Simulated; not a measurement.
Consider the ligand exchange at the Si–C bond: `[SiH3]C([SiH3])=[Se]` + `OP[SiH3]` → `OP([SiH3])[SiH3]` + `[SiH3]C=[Se]`.

Calculated with an electronic-structure code (gas phase, PBE0-D4/def2-TZVP geometries, no zero-point term in ΔE). CCSD(T)/CBS is the MP2 limit (def2-TZVPP, def2-QZVPP) plus CCSD(T) − MP2 in def2-TZVPP, frozen cores. Functionals use def2-TZVPP. B3LYP here is the variant with VWN-RPA as its local correlation; programs differ in this. For Se outer-core shells are correlated without core-valence functions, which leaves a few kJ/mol of doubt a bond. Scalar relativity is left out up to krypton. One conformer a species, not always the lowest.

```json
{"level": "PBE-D4", "ΔE (kJ/mol)": "-20.5", "difference from CCSD(T)/CBS": "-8.3"}
{"level": "r2SCAN-D4", "ΔE (kJ/mol)": "-17.2", "difference from CCSD(T)/CBS": "-5.0"}
{"level": "B3LYP-D4", "ΔE (kJ/mol)": "-13.9", "difference from CCSD(T)/CBS": "-1.7"}
{"level": "ωB97X-V", "ΔE (kJ/mol)": "-14.9", "difference from CCSD(T)/CBS": "-2.7"}
{"level": "ωB97M-V", "ΔE (kJ/mol)": "-12.7", "difference from CCSD(T)/CBS": "-0.5"}
{"level": "B2PLYP", "ΔE (kJ/mol)": "-11.6", "difference from CCSD(T)/CBS": "0.6"}
{"level": "PBE", "ΔE (kJ/mol)": "-20.7", "difference from CCSD(T)/CBS": "-8.5"}
{"level": "PBE0", "ΔE (kJ/mol)": "-19.2", "difference from CCSD(T)/CBS": "-7.0"}
{"level": "HF/def2-TZVPP", "ΔE (kJ/mol)": "-9.1", "difference from CCSD(T)/CBS": "3.1"}
{"level": "MP2/def2-TZVPP", "ΔE (kJ/mol)": "-7.4", "difference from CCSD(T)/CBS": "4.8"}
{"level": "CCSD/def2-TZVPP", "ΔE (kJ/mol)": "-10.7", "difference from CCSD(T)/CBS": "1.5"}
{"level": "CCSD(T)/def2-TZVPP", "ΔE (kJ/mol)": "-11.2", "difference from CCSD(T)/CBS": "1.0"}
{"level": "HF/def2-QZVPP", "ΔE (kJ/mol)": "-8.4", "difference from CCSD(T)/CBS": "3.8"}
{"level": "HF/CBS(def2)", "ΔE (kJ/mol)": "-8.3", "difference from CCSD(T)/CBS": "3.9"}
{"level": "MP2/CBS(def2)", "ΔE (kJ/mol)": "-8.4", "difference from CCSD(T)/CBS": "3.8"}
{"level": "CCSD/CBS(def2)", "ΔE (kJ/mol)": "-11.8", "difference from CCSD(T)/CBS": "0.4"}
{"level": "CCSD(T)/CBS", "ΔE (kJ/mol)": "-12.2", "difference from CCSD(T)/CBS": "0"}
```

Largest T1 diagnostic among the species: 0.014.

CCSD(T)/CBS has its own doubt, a few kJ/mol and more with outer-core shells, so smaller differences from it don't rank the levels.

Wall-clock times of runs on species here (7 to 11 atoms): PBE-D4/def2-TZVPP single point (4 runs), 1.9 to 4.1 s each on 2 to 4 threads; B3LYP-D4/def2-TZVPP single point (4 runs), 2.8 to 7.5 s each on 2 to 4 threads; MP2/def2-QZVPP single point (4 runs), 4.3 to 26 s each on 2 to 4 threads, plus one NVIDIA H100 GPU for one of the runs; PBE0-D4/def2-TZVP vibrational analysis (3 runs), 59 s to 2.1 min each on 2 threads, plus one NVIDIA H100 GPU for one of the runs. They ran on various AMD EPYC, Arm Neoverse and Intel Xeon processors. The hosts and some GPUs were shared, so the times are rough. The program was a development build.
